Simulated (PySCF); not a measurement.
# The 3-electron isoelectronic series, spin-free X2C

Calculated with PySCF 2.14 from differences of total energies of unrestricted determinants, without spin-orbit coupling. Each ion has its own even-tempered basis scaled to its charge (21s9p6d5f5g4h for the first); frozen: nothing. Ionisation energies in eV.

| ion | configuration | UHF | NIST (with spin-orbit, Breit and QED) |
| --- | --- | --- | --- |
| Pr⁵⁶⁺ | [He] 2s1 (2S) | 11907.8 | 11895.89 ± 0.06 (t) |
| Ho⁶⁴⁺ | [He] 2s1 (2S) | 15764.5 | 15745.77 ± 0.11 (t) |
| U⁸⁹⁺ | [He] 2s1 (2S) | 32895.7 | 32836.5 ± 0.6 (t) |
| Lr¹⁰⁰⁺ | [He] 2s1 (2S) | 43808.7 | 43759 ± 6 (t) |

Each ion has its own basis, so a series isn't perfectly smooth.

NIST values marked (s) are semi-empirical, (t) theoretical. Open shells are high-spin determinants of the terms that Hund's rules give.
